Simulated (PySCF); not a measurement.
## What went wrong, or what changed?

The sound run of La(CH3)3 (singlet) uses PySCF 2.14.0, RKS r2SCAN, La lcecp-1-SVP with ECP46, C def2-SVP, H def2-SVP; non-relativistic Hamiltonian with scalar-relativistic core potentials where named; density fitting; no spin-orbit coupling, grid (50, 194), threshold 1e-8 and 55 cycles at the relaxed geometry. This run, with dm0 from free metal ions and neutral atoms, differs:

```python
mol = gto.M(atom='''
La    -0.00000     0.00000     0.99643
C      2.27523     0.00110    -0.01885
H      2.34420     0.76982    -0.81512
H      3.10297     0.21337     0.68851
H      2.51395    -0.96936    -0.49906
C     -1.13856     1.96986    -0.01885
H     -1.83879     1.64522    -0.81512
H     -1.73627     2.58056     0.68851
H     -0.41748     2.66183    -0.49906
C     -1.13666    -1.97095    -0.01885
H     -0.50541    -2.41504    -0.81512
H     -1.36670    -2.79394     0.68851
H     -2.09647    -1.69247    -0.49906''',
    basis={'La': 'lcecp-1-SVP', 'C': 'def2-SVP', 'H': 'def2-SVP'},
    ecp={'La': 'lcecp-1-SVP'},
    charge=0, spin=0)
mf = dft.RKS(mol, xc='R2SCAN')
mf.grids.atom_grid = (10, 14)  # f atoms: unpruned
mf = mf.density_fit()  # fitting sets: La AutoAux, C def2-universal-JKFIT, H def2-universal-JKFIT
mf.conv_tol = 1e-08; mf.max_cycle = 55
mf.kernel(dm0)
mf.nuc_grad_method().kernel()
```

Q: What was changed, and how did it end?

A: The integration grid was changed. It converged in 143 cycles, -7.780 eV from the sound run, largest force component 18.38 eV/Å. These settings are unsound on purpose: the numbers aren't the compound's.
```
init E= -152.806229171398
cycle= 1 E= -150.994015710437  delta_E= 1.81  |g|= 0.851  |ddm|= 4.28
cycle= 2 E= -147.715613542242  delta_E= 3.28  |g|= 2.74  |ddm|= 7.51
cycle= 3 E= -151.135201061602  delta_E= -3.42  |g|= 0.796  |ddm|= 6.97
cycle= 4 E= -151.069687819987  delta_E= 0.0655  |g|= 0.744  |ddm|= 1.73
cycle= 5 E= -150.971426547096  delta_E= 0.0983  |g|= 0.83  |ddm|= 2.51
...
macro= 4  E= -151.395047392285  delta_E= -0.0104498  |g|= 0.067791  2 KF 8 JK
macro= 5  E= -151.397335048624  delta_E= -0.00228766  |g|= 7.23616e-05  4 KF 15 JK
macro= 6  E= -151.397335048656  delta_E= -3.12639e-11  |g|= 2.20295e-05  1 KF 2 JK
macro X = 7  E=-151.397335048656  |g|= 2.20295e-05  total 18 KF 83 JK
converged SCF energy = -151.397335048656
```

Run from Python with OMP_NUM_THREADS=2; the lines above give its settings. Where DIIS fails, smearing, a level shift and second-order steps follow.
It took 76 s on 2 threads of Intel(R) Xeon(R) Platinum 8259CL CPU @ 2.50GHz (Skylake/Cascade Lake) (shared host).

No frequency check is given that shows the relaxed geometry to be a minimum.
